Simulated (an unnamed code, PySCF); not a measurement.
Se(OMe)(SeH) (CH4OSe2), SMILES CO[Se][SeH].

The structure is a stationary point at PBE0-D3(BJ)/def2-SVP. The structure was generated by enumeration, and PubChem lists no compound with its InChIKey, so it may never have been made. Other conformers were not sampled.

Vertical ionisation energy (IE) and electron affinity (EA) in eV. Rows of orbital energies are one-electron estimates. Where ΔSCF, EOM or ADC give a negative EA the extra electron is unbound and the value depends on the basis.

```tsv
level	IE	EA
−ε(HOMO), −ε(LUMO), r2SCAN/def2-TZVP (PySCF)	5.87	2.06
−ε(HOMO), −ε(LUMO), PBE/def2-TZVP (PySCF)	5.60	2.20
ΔSCF, PBE0/def2-SVPD (unnamed code), final states of multiplicity 2 and 2	8.96	-0.01
ΔSCF, PBE/def2-SVPD (unnamed code), final states of multiplicity 2 and 2	8.73	0.05
```

What vertical singlet–triplet gap does ΔSCF give with PBE0/def2-SVPD (unnamed code) and with PBE/def2-SVPD (unnamed code)? (An estimate is asked for; the answer gives what the named calculation found.)

3.33 and 3.22 eV (triplet above singlet where positive).
